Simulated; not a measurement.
Reactions of CH7FSSi2 (`C[Si](F)([SiH3])S`).

Computed with an electronic-structure code on PBE0-D4/def2-TZVP structures; ΔE is electronic, products minus reactants. CCSD(T)/CBS is the MP2 limit (def2-TZVPP, def2-QZVPP) plus CCSD(T) − MP2 in def2-TZVPP, frozen cores. This one scheme is used for every species. DFT in def2-TZVPP. Elements past krypton have def2 core potentials. For Ge, Sn outer-core shells are correlated without core-valence functions, which leaves a few kJ/mol of doubt a bond. Scalar relativity is left out up to krypton. One conformer a species, not always the lowest. Close contacts that the SMILES don't draw, and that count in the energies: S···B 2.10 Å in `B[Si](C)(F)S`.

| reaction | CCSD(T)/CBS(def2) (kcal/mol) |
| --- | --- |
| `C[Si](F)([SiH3])S` + `B[S][GeH3]` → `B[Si](C)(F)[SiH3]` + `S[S][GeH3]` | 55.8 |
| `C[Si](F)([SiH3])S` + `NC[SiH2]S` → `NC[SiH2]S[SiH3]` + `C[SiH](F)S` | -15.8 |
| `C[Si](F)([SiH3])S` → `C[Si]S` + `F[SiH3]` | ? |
| `C[Si](F)([SiH3])S` + BH₃ → `B[Si](C)(F)S` + SiH₄ | 1.8 |
| `C[Si](F)([SiH3])S` + `COB(Cl)Cl` → `[SiH3]OB(Cl)Cl` + `C[Si](C)(F)S` | -45.6 |
| `C[Si](F)([SiH3])S` → `C[SiH2]S[SiH2]F` | -14.7 |
| `C[Si](F)([SiH3])S` + H₂ → `C[SiH](F)S` + SiH₄ | -5.6 |
| `C[Si](F)([SiH3])S` + `C#CC` → `C#CC[SiH3]` + `C[SiH](F)S` | ? |
| `C[Si](F)([SiH3])S` + H₂O → `C[Si](O)(F)[SiH3]` + H₂S | ? |
| `C[Si](F)([SiH3])S` + `C[S][Sn][OH]` → `C[S][Sn][O][SiH3]` + `C[SiH](F)S` | -26.8 |

(1) Fill in the missing values. (Estimate.)

Largest T1 diagnostic: 0.016, for `C[S][Sn][OH]`.

Results:

(1) The calculation gave: `C[Si](F)([SiH3])S` → `C[Si]S` + `F[SiH3]`: +43.5 kcal/mol; `C[Si](F)([SiH3])S` + `C#CC` → `C#CC[SiH3]` + `C[SiH](F)S`: +0.4 kcal/mol; `C[Si](F)([SiH3])S` + H₂O → `C[Si](O)(F)[SiH3]` + H₂S: -8.8 kcal/mol.

Wall times of runs on species here (2 to 14 atoms): PBE0-D4/def2-TZVPP single point (24 runs), 0.05 to 11 s each on 2 to 4 threads, plus one NVIDIA H100 GPU for 2 of the runs; PBE0-D4/def2-TZVP vibrational analysis (18 runs), 0.15 s to 3.4 min each on 2 to 4 threads. They ran on various AMD EPYC, Arm Neoverse and Intel Xeon processors (where recorded). Some hosts and some GPUs were shared, so the times are rough. The program was a development build.
